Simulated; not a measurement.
Reactions of CH₇BGe, SMILES `[BH2][GeH2][CH3]`.

Gas-phase electronic energies from the program, PBE0-D4/def2-TZVP geometries. CCSD(T)/CBS adds triple-zeta CCSD(T) − MP2 to the extrapolated MP2 energy (def2 sets, frozen cores). This one scheme is used for every species. Functionals use def2-TZVPP. Elements past krypton have def2 core potentials. For Br, Ge, Sb outer-core shells are correlated without core-valence functions, which leaves a few kJ/mol of doubt a bond. Scalar relativity is left out up to krypton. Each species was taken in one conformer, which may not be the lowest.

```
                                                                             reaction  B2PLYP (kJ/mol)
                      `[BH2][GeH2][CH3]` + `OB(Br)Br` → `BB(O)Br` + `[CH3][GeH2][Br]`              -32
`[BH2][GeH2][CH3]` + `[CH3][Zn][S][SiH3]` → `[BH2][Zn][S][SiH3]` + `[CH3][GeH2][CH3]`                1
          `[BH2][GeH2][CH3]` + `F[SiH2]N[SiH3]` → `BN([SiH3])[SiH2]F` + `[CH3][GeH3]`             -136
                          `[BH2][GeH2][CH3]` + `NCSCO` → `BSCO` + `[CH3][GeH2][CH2]N`             -126
          `[BH2][GeH2][CH3]` + `C[SiH2]N[SiH3]` → `BN([SiH3])[SiH2]C` + `[CH3][GeH3]`             -146
                        `[BH2][GeH2][CH3]` + `C#COC=O` → `[CH3][GeH2][O]C=O` + `BC#C`             -240
    `[BH2][GeH2][CH3]` + `C[N](C)[Ge][OH]` → `[BH2][GeH]([CH3])[OH]` + `C[N](C)[GeH]`               53
`[BH2][GeH2][CH3]` + `[CH3][AlH][O][SiH2]C` → `C[SiH2][GeH2][CH3]` + `B[O][AlH][CH3]`              -60
`[BH2][GeH2][CH3]` + `C[SiH](F)[SiH2]Cl` → `[BH2][GeH]([CH3])[F]` + `C[SiH2][SiH2]Cl`               60
             `[BH2][GeH2][CH3]` + `[SiH3][SbH2]` → `[BH2][SbH][SiH3]` + `[CH3][GeH3]`              -33
```

Task: Give the CCSD(T)/CBS values in the same order. (An estimate is asked.)

Result: Computed: -24, 1, -133, -123, -143, -238, 51, -55, 64, -34 kJ/mol.

Largest T1 diagnostic: 0.016, for `C#COC=O`.

Wall-clock times of runs on species here (5 to 15 atoms): PBE0-D4/def2-TZVPP single point (29 runs), 1.2 to 8.5 s each on 2 to 4 threads, plus one NVIDIA H100 GPU for 2 of the runs; PBE0-D4/def2-TZVP vibrational analysis (20 runs), 46 s to 7.8 min each on 2 to 4 threads, plus one NVIDIA H100 GPU for 2 of the runs. They ran on various AMD EPYC, Arm Neoverse and Intel Xeon processors (where recorded). Some hosts and some GPUs were shared, and the program was a development build.
